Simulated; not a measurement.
The structure below was handed to an optimiser as a first guess. NbN, multiplicity 5.

```xyz
2

Nb    -0.0071    -0.0148    -1.1571
N      0.0071     0.0148     1.1571
```
Charge 0, spin multiplicity 5.

Task: Describe the outcome of relaxing it with B3LYP (VWN5)/def2-TZVP with def2 ECPs, unrestricted.

Result: After 6 energy evaluations the energy has fallen by 45.8 kcal/mol and the intended bonds are there. The end point (C∞v): minimum.

Final geometry:
```xyz
2

Nb    -0.0056    -0.0116    -0.9057
N      0.0056     0.0116     0.9057
```

At this level the state lies 48.7 kcal/mol above the end found at multiplicity 3. At the end point <S²> = 6.01. Spin–orbit coupling is left out, which matters for heavy atoms. Bonds are judged by distance (1.2 times the sum of covalent radii, 1.32 for bridging hydrogen, 1.5 where pieces are held stiffly; atoms across a flat four-ring of two O, N, S or halogen bridges, and doubly bridged s-block atoms, are not joined).
